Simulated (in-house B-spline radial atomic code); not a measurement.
## Es+: [Rn] 5f11 7s1

All numbers are computed (Dirac-Kohn-Sham PBE0, spherical fractional occupations, exact exchange averaged over the configuration; Fermi nucleus of rms radius 5.85048 fm) with an all-electron radial atomic-structure program (B-spline basis), not measured.

Z_r = [3n² - l(l+1)]/(2<r>); Z_e = n√(-2ε); the last column is Slater's effective charge. Values are occupation-weighted means over j. An effective charge above Z reflects the relativistic contraction of the inner shells.

```tsv
shell	electrons	ε (eV)	<r> (bohr)	Z_r	Z_e	Slater
1s	2	-138810	0.0122	122.92	101.01	98.70
2s	2	-26732	0.05031	119.25	88.65	94.85
2p	6	-22167	0.04775	104.72	80.73	94.85
3s	2	-6930	0.1315	102.69	67.71	87.75
3p	6	-5657.2	0.1363	91.73	61.17	87.75
3d	10	-4438.7	0.1262	83.18	54.19	77.85
4s	2	-1854.9	0.2839	84.55	46.70	71.25
4p	6	-1431.9	0.3063	75.09	41.03	71.25
4d	10	-980.04	0.3196	65.70	33.95	59.85
4f	14	-554.93	0.3104	57.98	25.55	48.45
5s	2	-432.97	0.5798	64.68	28.21	41.35
5p	6	-295.23	0.6512	56.05	23.29	41.35
5d	10	-142.93	0.7607	45.35	16.21	27.85
6s	2	-67.537	1.286	41.99	13.37	11.90
6p	6	-34.647	1.617	32.77	9.57	11.90
5f	11	-13.104	1.151	27.36	4.91	17.50
7s	1	-10.1	3.576	20.55	6.03	3.20
```

The least bound orbital is 7s1/2 at -10.1 eV, and it is also the most diffuse (<r> = 3.576 bohr).

Spin-orbit splittings of the orbital energies (j = l + 1/2 above j = l - 1/2 when positive): 2p 5550 eV, 3p 1306 eV, 3d 252.5 eV, 4p 354 eV, 4d 63.31 eV, 4f 17.42 eV, 5p 90.57 eV, 5d 13.54 eV, 6p 14.17 eV, 5f 1.828 eV.

For the 1s electron the small component carries 15.1 % of the norm, the zero-frequency Breit interaction raises the level by 663.4 eV, self-energy by 475.8 eV, and vacuum polarisation lowers it by 133.1 eV.

Cost: the calculation behind this took 3.7 s of wall time on one thread (processor not recorded).
